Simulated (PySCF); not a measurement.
## Rn⁺ (radon, charge +1) across methods

[Xe] 4f14 5d10 6s2 6p5, 2P determinant. Calculation: PySCF 2.14, in x2c-QZVPPall (16s10p9d6f1g, 142 functions); scalar relativity by spin-free X2C-1e.

| method | E (hartree) | mean ε 6s β (eV) | mean ε 6p α (eV) | mean ε 6p β (eV) | Σ⟨r²⟩ (bohr²) | ⟨S²⟩ |
| --- | --- | --- | --- | --- | --- | --- |
| r2SCAN | -23562.46 | -30.686 | -16.750 | -15.911 | 64.65 | 0.755 |
| LDA | -23548.80 | -30.595 | -16.478 | -15.813 | 64.70 | 0.751 |
| PBE0 | -23562.28 | -32.072 | -17.649 | -16.857 | 64.65 | 0.753 |
| PBE | -23562.64 | -30.216 | -16.322 | -15.606 | 64.79 | 0.752 |

(1) Estimate the same row for UHF.

Spin-orbit coupling, absent here, splits the open shell strongly.

Answers

(1) E (hartree) = -23555.98118; mean ε 6s β (eV) = -36.395; mean ε 6p α (eV) = -20.669; mean ε 6p β (eV) = -19.581; Σ⟨r²⟩ (bohr²) = 65.11; ⟨S²⟩ = 0.759.
